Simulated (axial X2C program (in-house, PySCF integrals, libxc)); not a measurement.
# Spin–orbit effects down a group: molecules with Li (ions), HF

Calculated with an axial X2C code built on PySCF integrals, spin-free (one-electron X2C) or two-component (2c: spin–orbit coupling with atomic mean-field Coulomb and Gaunt terms, which also bring small scalar terms), in Dyall basis sets with cores contracted in-house; open shells are unrestricted.

Basis sets: Bh dyall-cv3z, Li dyall-cv3z, Mn dyall-cv3z, Re dyall-cv3z, Tc dyall-cv3z.

```csv
molecule,spin-free state,Re (Å),ωe (cm⁻¹),De (eV),2c state,Re 2c (Å),ωe 2c (cm⁻¹),De 2c (eV)
LiMn⁺,"M_S = 5/2, Λ = 0",3.143,214.0,0.99,Ω = 5/2,3.143,213.9,0.99
LiTc⁺,"M_S = 5/2, Λ = 0",3.229,208.3,1.24,Ω = 5/2,3.229,208.3,1.24
LiRe⁺,"M_S = 5/2, Λ = 0",3.139,210.7,1.04,Ω = 5/2,3.135,211.7,1.05
LiBh⁺,"M_S = 5/2, Λ = 0",2.943,236.2,0.77,Ω = 5/2,2.945,239.0,0.83
```

Fragments in 2c: Mn + Li+, Tc + Li+, Re + Li+, Bh + Li+. Each entry is the lowest single determinant of a limited PBE0 search at one distance. De goes to single-determinant-based atoms at the same level (for ions the charge split of lowest energy) and is withheld (n/a) where an atom does not fit its ground term or J level. Main or longest-lived isotopes. One determinant is a doubtful description, or other states lie close, for LiMn⁺, LiTc⁺, LiRe⁺, LiBh⁺; these need not be ground states, and all values refer to the states named. With several unpaired electrons the Ω given is that of one determinant, not necessarily of the lowest component.

Cost: 8 timed runs behind this (inputs of 2 atoms) needed 2.4 to 14 s of wall time each (median 5.4 s), on one thread of various AMD EPYC, Arm Neoverse and Intel Xeon processors (where recorded). Some hosts were shared, so the times are rough.
